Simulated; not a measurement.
Values are calculated unless marked as measured or tabulated.
Question: Isoelectronic series with 10 electrons, each ion in its NIST ground configuration. Level of theory: scalar-relativistic Kohn-Sham, r2SCAN, spin-polarised, spherical densities, finite nucleus; meta-GGA in the generalised Kohn-Sham scheme; Fermi nuclear charge, rms radius of each element as measured or else 0.836 A^(1/3) + 0.57 fm (a radial shooting solver on a logarithmic mesh with Libxc functionals). Total energies (hartree) and mean radii <r> (bohr):

ion    configuration  E (hartree)       2p       2s
Ne              [Ne]   -129.08272   0.9737   0.8952
P5+             [Ne]   -335.61784   0.4777   0.5139
Ca10+           [Ne]   -643.69433   0.3208   0.3583
Mn15+           [Ne]  -1054.34021   0.2417   0.2743
Zn20+           [Ne]  -1569.08113   0.1938   0.2217
Br25+           [Ne]  -2189.88296   0.1615   0.1856
Zr30+           [Ne]  -2919.17790   0.1383   0.1592
Rh35+           [Ne]  -3759.90144   0.1208   0.1390
Sn40+           [Ne]  -4715.56550   0.1070   0.1229
Cs45+           [Ne]   -5790.3254  0.09595   0.1099
Nd50+           [Ne]   -6989.0940  0.08682  0.09906
Tb55+           [Ne]   -8317.6445  0.07916  0.08985
Yb60+           [Ne]   -9782.7580  0.07263  0.08192
Re65+           [Ne]  -11392.6748  0.06699  0.07499
Hg70+           [Ne]  -13156.9628  0.06206  0.06886
At75+           [Ne]  -15087.2873  0.05772  0.06337
Th80+           [Ne]  -17197.1174  0.05385  0.05841
Am85+           [Ne]  -19504.2839  0.05039  0.05388
Fm90+           [Ne]  -22030.9141  0.04726  0.04969

Estimate the row of Db95+ ([Ne]).

Answer: E (hartree) -24802.3578; 2p 0.04442; 2s 0.04580.

Timing: 20 timed runs behind this took 0.07 to 0.09 s of wall time each (median 0.08 s), on one thread (processor not recorded).
